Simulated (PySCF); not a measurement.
**Telling isomers of C6H6NO2P apart by NMR**

How the numbers were obtained: GFN2-xTB geometry, shieldings: GIAO PBE0/pcSseg-1, in PySCF (relativity neglected, averaged over atoms made equivalent by symmetry, fast rotation or ring inversion, one conformer, in vacuum).

Referencing at the same level of theory: ¹H (31.72 ppm), ¹³C (186.93 ppm) against TMS. Splittings of carbon signals by F and P are missing where no couplings were computed. Where no couplings were computed, multiplicities follow the n + 1 count of equivalent neighbours, and m marks all less simple cases (inequivalent or close neighbours, rings, F or P nearby). Shifts are as computed. Against solution values, carbons near 30 ppm lie about +3 ppm off and those near 130 ppm about +5 ppm. Of 1211 compounds with measured shifts, 218 miss one by over three times the rms of a fit or turn the order of signals round; such compounds aren't used in these exercises.

(1) Tabulate the signals of `COc1ncpcc1C=O`, `COC(=O)c1cnccp1`, `COC(=O)c1cncpc1`, `COc1nccpc1C=O`, `COC(=O)c1ccpcn1` and their relative energies.

(2) What is the quickest way to tell COC(=O)c1cnccp1 from COC(=O)c1cncpc1?

(3) What is the quickest way to tell COC(=O)c1cncpc1 from COc1nccpc1C=O?

(4) What is the quickest way to tell COc1ncpcc1C=O from COc1nccpc1C=O?

## Answers

(1) 
| SMILES | carbon types | δC | δH | E rel. (kcal/mol) |
| --- | --- | --- | --- | --- |
| COc1ncpcc1C=O | 2×C 3×CH 1×CH3 | 197.9, 191.8, 176.4, 170.8, 122.3, 56.2 | 10.78 (m, 1H), 10.52 (m, 1H), 10.35 (m, 1H), 4.35 (s, 3H) | 12.9 |
| COC(=O)c1cnccp1 | 2×C 3×CH 1×CH3 | 172.4, 160.5, 159.0, 158.6, 157.6, 53.6 | 10.08 (m, 1H), 9.44 (m, 1H), 8.98 (m, 1H), 4.17 (s, 3H) | 0.0 |
| COC(=O)c1cncpc1 | 2×C 3×CH 1×CH3 | 196.4, 178.8, 172.5, 153.5, 126.7, 54.5 | 10.93 (m, 1H), 10.75 (m, 1H), 9.89 (m, 1H), 4.22 (s, 3H) | 0.9 |
| COc1nccpc1C=O | 2×C 3×CH 1×CH3 | 193.9, 172.0, 159.0, 152.0, 151.0, 55.8 | 10.84 (m, 1H), 8.94 (m, 1H), 8.57 (m, 1H), 4.27 (s, 3H) | 12.0 |
| COC(=O)c1ccpcn1 | 2×C 3×CH 1×CH3 | 190.6, 177.0, 174.7, 149.1, 129.3, 54.5 | 10.85 (m, 1H), 9.99 (m, 1H), 8.82 (m, 1H), 4.22 (s, 3H) | 2.1 |

Energies are electronic energies at PBE0/pcSseg-1 on these geometries, without zero-point or thermal terms, each for the one conformer computed, which needn't be the lowest.

(2) Both give the same number of carbon signals, with the same numbers of each carbon type, so the positions decide. The first has a substituted aromatic carbon (C) at 157.6 ppm, the second an aromatic CH next to a ring nitrogen at 196.4 ppm. Their most deshielded carbons lie at 172.4 and 196.4 ppm. In the proton spectra the most deshielded non-exchanging signals are 10.08 (m, 1H) and 10.93 (m, 1H).

(3) Both give the same number of carbon signals, with the same numbers of each carbon type, so the positions decide. The first has a substituted aromatic carbon (C) at 126.7 ppm, the second a substituted aromatic carbon (C) at 152.0 ppm. Their most deshielded carbons lie at 196.4 and 193.9 ppm.

(4) Both give the same number of carbon signals, with the same numbers of each carbon type, so the positions decide. The first has a substituted aromatic carbon (C) at 122.3 ppm, the second an aromatic CH at 151.0 ppm. Their most deshielded carbons lie at 197.9 and 193.9 ppm.

Cost: 5 timed runs behind this (PBE0/pcSseg-1 NMR shielding; inputs of 16 atoms) took 35 s to 2.1 min of wall time each (median 1.8 min), on one thread of Arm Neoverse N1 or Arm Neoverse V1 (where recorded). Some hosts were shared with other jobs.
